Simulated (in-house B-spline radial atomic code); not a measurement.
Orbital energies and mean radii along the 53-electron series, configuration 1s2 2s2 2p6 3s2 3p6 3d10 4s2 4p6 4d10 4f5/2(6) 4f7/2(1). The effective charge is n√(-2ε), a non-relativistic measure. Computed with a B-spline radial code for spherical atoms: Dirac-Hartree-Fock, jj configuration that fills j = l - 1/2 first, finite nuclei.

| ion | Z | energy of 4p3/2 (Eh) | mean radius of 4p3/2 (bohr) | energy of 4d5/2 (Eh) | mean radius of 4d5/2 (bohr) | energy of 4p1/2 (Eh) | mean radius of 4p1/2 (bohr) | effective charge of 4p3/2 |
| --- | --- | --- | --- | --- | --- | --- | --- | --- |
| Th37+ | 90 | -81.653 | 0.34789 | -70.468 | 0.34929 | -90.374 | 0.31836 | 51.116 |
| Pa38+ | 91 | -85.058 | 0.34227 | -73.579 | 0.34335 | -94.334 | 0.31252 | 52.171 |
| U39+ | 92 | -88.533 | 0.33683 | -76.755 | 0.33761 | -98.393 | 0.30684 | 53.226 |
| Np40+ | 93 | -92.077 | 0.33154 | -79.994 | 0.33205 | -102.55 | 0.30131 | 54.281 |
| Pu41+ | 94 | -95.692 | 0.3264 | -83.298 | 0.32668 | -106.82 | 0.29592 | 55.337 |
| Am42+ | 95 | -99.376 | 0.32142 | -86.666 | 0.32147 | -111.19 | 0.29067 | 56.392 |
| Cm43+ | 96 | -103.13 | 0.31657 | -90.097 | 0.31643 | -115.66 | 0.28555 | 57.447 |
| Bk44+ | 97 | -106.95 | 0.31185 | -93.593 | 0.31154 | -120.25 | 0.28056 | 58.503 |
| Cf45+ | 98 | -110.85 | 0.30726 | -97.152 | 0.3068 | -124.95 | 0.27568 | 59.558 |
| Es46+ | 99 | -114.82 | 0.3028 | -100.78 | 0.3022 | -129.76 | 0.27092 | 60.614 |
| Fm47+ | 100 | -118.85 | 0.29845 | -104.46 | 0.29773 | -134.69 | 0.26627 | 61.67 |
| Md48+ | 101 | -122.96 | 0.29422 | -108.22 | 0.29339 | -139.73 | 0.26172 | 62.727 |
| No49+ | 102 | -127.14 | 0.2901 | -112.03 | 0.28918 | -144.9 | 0.25727 | 63.784 |
| Lr50+ | 103 | -131.39 | 0.28608 | -115.91 | 0.28508 | -150.19 | 0.25292 | 64.841 |

(1) How does the screening of 4p3/2 change?

## Answers

(1) Z less the effective charge goes from 38.88 at Z = 90 to 38.16 at Z = 103; as the effective charge is taken from the energy by the non-relativistic formula, relativistic binding enters this too.

Time and hardware: 14 timed runs behind this needed 0.53 to 1.7 s of wall time each (median 0.9 s), on one thread (processor not recorded).
